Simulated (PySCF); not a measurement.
PySCF input file for C5H6O2, SMILES C#C[C@H]1O[C@@H](C)O1, IEF-PCM-ωB97X/def2-SVP. Coordinates come from a ωB97X-D3(BJ)/def2-SVP optimisation. The structure was generated by enumeration; whether it is a known compound was not checked.

```python
import numpy as np
from pyscf import gto, scf, dft
from pyscf.solvent import pcm

mol = gto.M(
    atom='''
    C    -0.75961345   -2.70888900   -0.00000000
    C    -0.06760745   -1.71900260    0.00000000
    C     0.80775333   -0.53143226    0.00000000
    O     0.52482379    0.40286463    1.02822824
    C     0.26183440    1.35640380   -0.00000000
    C    -1.14585823    1.89263665    0.00000000
    O     0.52482379    0.40286463   -1.02822824
    H    -1.38285049   -3.58677483    0.00000000
    H     1.86868685   -0.85045049   -0.00000000
    H     1.01493264    2.16945453    0.00000001
    H    -1.30800709    2.51304552   -0.89474878
    H    -1.30800709    2.51304552    0.89474879
    H    -1.86098706    1.05754623    0.00000000
    ''',
    basis='def2-SVP',
    charge=0,
    spin=0,
    max_memory=1600,
    verbose=3,
)
mf = dft.RKS(mol, xc='wb97x').density_fit(auxbasis='def2-universal-jkfit')
mf.grids.level = 3
mf.conv_tol = 1e-9
mf.max_cycle = 100
mf.kernel()
res = {}
for name, eps in {'water': 78.355, 'tetrahydrofuran': 7.4257, 'toluene': 2.3741}.items():
    s = mf.PCM()
    s.with_solvent.method, s.with_solvent.eps, s.with_solvent.lebedev_order = 'IEF-PCM', eps, 29
    s.kernel(mf.make_rdm1())
    res[name] = (s.e_tot, eps, s.dip_moment(), s.mo_energy, s.converged)
    print(f'{name}: electrostatic solvation free energy {(s.e_tot - mf.e_tot) * 627.509474:.3f} kcal/mol')
```

Log of the run:

```
converged SCF energy = -344.125420467953

WARN: PCM is an experimental feature. It is still in testing.
Features and APIs may be changed in the future.

converged SCF energy = -344.135105886345
Dipole moment(X, Y, Z, Debye): -0.42452,  0.29190,  0.00000
water: electrostatic solvation free energy -6.078 kcal/mol

WARN: PCM is an experimental feature. It is still in testing.
Features and APIs may be changed in the future.

converged SCF energy = -344.133261170598
Dipole moment(X, Y, Z, Debye): -0.44098,  0.27630,  0.00000
tetrahydrofuran: electrostatic solvation free energy -4.920 kcal/mol

WARN: PCM is an experimental feature. It is still in testing.
Features and APIs may be changed in the future.

converged SCF energy = -344.129885045184
Dipole moment(X, Y, Z, Debye): -0.44995,  0.25282, -0.00000
toluene: electrostatic solvation free energy -2.802 kcal/mol
```

The run converged.

Cost: very roughly 4 core-minutes.
